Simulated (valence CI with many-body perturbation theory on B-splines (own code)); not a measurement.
# Sg90+: magnetic and hyperfine properties of the levels

Calculated by configuration interaction combined with many-body perturbation theory (CI+MBPT): six valence electrons over a frozen Dirac-Fock core [Ne], radial functions for each j: 9 s, 9 p, 8 d, 6 f, 3 g, 1 h, with the one-electron correlation potential Σ1, the two-electron term Σ2, the three-electron term Σ3, Breit, model QED; selected CI, second order for the rest, scaled by the run's own slope (own B-spline code, finite nucleus).

No measured spectrum was set against this ion. As an estimate, large intervals hold to a few tenths of a per cent, small ones and those within an open d or f shell to about a per cent. Among the levels kept, up to 1500 cm⁻¹ of a level comes from second order outside the variational space, and about a tenth of that is noise between levels of different J, which matters for small intervals.

A/g_I is the dipole constant over the nuclear g factor μ/I (μ in nuclear magnetons, uniformly magnetised nucleus), B/Q the quadrupole constant per barn. Both hold the static response of the core; the bare values leave it out. Large factors of s and p1/2 electrons are usually good to 5 to 10 %; those of open d and f shells near neutrality can be off by tens of per cent, and small factors of p3/2, d and f electrons come from cancelling terms and can be off by a factor of two or in sign, in half-filled shells by more. B is blank for J = 1/2, where it vanishes, and for nearly pure S terms. Energies count from the lowest level. Levels with J = 0 are left out.

Levels are named by their leading jj configuration (3d3/2^4 stands for four electrons in 3d with j = 3/2), which in mixed levels can hold well under half, so a name can repeat and another be missing. Letters in brackets count levels of one name in rising energy.

```tsv
Level	E (Ry)	g	A/g_I (MHz)	A/g_I bare	B/Q (MHz/b)	B/Q bare
(3s^2 3p1/2^2 3p3/2^2) J=2	0.00	1.306	755000	747000	44100	43600
(3s^2 3p1/2^2 3p3/2 3d3/2) J=2	27.71	1.031	581000	586000	-7870	-7530
(3s^2 3p1/2^2 3p3/2 3d3/2) J=3	28.73	1.045	579000	585000	1980000	1970000
(3s^2 3p1/2^2 3p3/2 3d3/2) J=1	28.80	1.052	574000	580000	-796000	-792000
(3s^2 3p1/2^2 3d3/2^2) J=2	56.65	0.758	409000	427000	3090	3320
(3s^2 3p1/2^2 3p3/2 3d5/2) J=4	58.88	1.224	375000	378000	1960000	1950000
(3s^2 3p1/2^2 3p3/2 3d5/2) J=2	60.00	1.194	202000	209000	-1120000	-1110000
(3s^2 3p1/2^2 3p3/2 3d5/2) J=3	61.95	1.204	328000	331000	-205000	-200000
(3s^2 3p1/2^2 3p3/2 3d5/2) J=1	63.38	1.061	-301000	-282000	249000	248000
(3s^2 3p1/2^2 3d3/2 3d5/2) J=3	88.54	1.055	225000	236000	75300	74900
(3s^2 3p1/2^2 3d3/2 3d5/2) J=2	89.80	1.143	172000	182000	-151000	-155000
(3s^2 3p1/2^2 3d3/2 3d5/2) J=4	90.17	1.027	247000	259000	572000	580000
(3s^2 3p1/2^2 3d3/2 3d5/2) J=1	90.55	1.479	-42500	-42200	108000	110000
(3s^2 3p1/2^2 3d5/2^2) J=4	121.37	1.168	152000	160000	234000	236000
(3s^2 3p1/2^2 3d5/2^2) J=2	122.58	1.179	151000	159000	-159000	-160000
(3s^2 3p1/2 3p3/2^3) J=1	159.09	1.475	-3470000	-3420000	-854000	-846000
(3s^2 3p1/2 3p3/2^3) J=2	160.03	1.131	5010000	4940000	-1760000	-1740000
(3s 3p1/2^2 3p3/2^3) J=2	183.46	1.409	9940000	9780000	-1520000	-1510000
(3s^2 3p1/2 3p3/2^2 3d3/2) J=1 [a]	184.61	1.139	-4510000	-4420000	-475000	-472000
(3s^2 3p1/2 3p3/2^2 3d3/2) J=2 [a]	185.51	1.036	2220000	2200000	-812000	-805000
(3s^2 3p1/2 3p3/2^2 3d3/2) J=3 [a]	186.28	1.033	2270000	2250000	107000	110000
(3s^2 3p1/2 3p3/2^2 3d3/2) J=1 [b]	186.52	1.082	1820000	1800000	-469000	-465000
(3s^2 3p1/2 3p3/2^2 3d3/2) J=4	186.91	1.020	2750000	2720000	318000	325000
(3s^2 3p1/2 3p3/2^2 3d3/2) J=2 [b]	188.80	0.767	4540000	4490000	1040000	1040000
(3s^2 3p1/2 3p3/2^2 3d3/2) J=3 [b]	190.59	1.138	-324000	-307000	151000	153000
(3s^2 3p1/2 3p3/2^2 3d3/2) J=2 [c]	191.93	1.240	2260000	2230000	-285000	-286000
(3s^2 3p1/2 3p3/2^2 3d3/2) J=1 [c]	192.74	1.216	-1080000	-1060000	1030000	1030000
(3s^2 3p1/2 3p3/2^2 3d3/2) J=1 [d]	194.53	1.067	-4320000	-4240000	-825000	-815000
(3s 3p1/2^2 3p3/2^2 3d3/2) J=2 [a]	209.50	1.362	8200000	8070000	-528000	-529000
(3s 3p1/2^2 3p3/2^2 3d3/2) J=1 [a]	209.92	1.660	6870000	6760000	-369000	-365000
(3s 3p1/2^2 3p3/2^2 3d3/2) J=3	210.66	1.259	6520000	6420000	14400	11100
(3s 3p1/2^2 3p3/2^2 3d3/2) J=4	211.06	1.178	5760000	5670000	493000	496000
(3s 3p1/2^2 3p3/2^2 3d3/2) J=1 [b]	212.50	1.036	3990000	3930000	1010	-1580
(3s^2 3p1/2 3p3/2 3d3/2^2) J=2	212.77	0.840	1380000	1380000	-1080000	-1070000
(3s^2 3p1/2 3p3/2 3d3/2^2) J=1	213.73	0.421	-511000	-470000	381000	380000
```

Cost: the calculation behind this took 7.2 min of wall time on one thread of Intel Xeon at 2.3 GHz. The host was shared with other jobs, which can slow a run.
